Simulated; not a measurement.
The numbers below are computed, except where a source is named.
The strontium ion Sr4+, 34 electrons, occupied as [Ar] 3d10 4s2 4p2 5p2 (not the ground configuration). Code: a radial shooting solver on a logarithmic mesh with Libxc functionals. Model: Dirac Kohn-Sham, PBE, spin-unpolarised, spherical densities, point nucleus; open shells fill j = l - 1/2 first.

X-ray form factor f0, the Fourier transform of the density (f0(0) = 34):

| sin(theta)/lambda (1/angstrom) | f0 (electrons) |
|---|---|
| 0.05 | 33.417 |
| 0.1 | 31.965 |
| 0.15 | 30.234 |
| 0.2 | 28.602 |
| 0.25 | 27.115 |
| 0.3 | 25.679 |
| 0.4 | 22.803 |
| 0.5 | 20.102 |
| 0.6 | 17.733 |
| 0.8 | 13.805 |
| 1 | 10.778 |
| 1.25 | 8.243 |
| 1.5 | 6.784 |
| 2 | 5.322 |

The run behind this needed 0.11 s on one thread (processor not recorded).
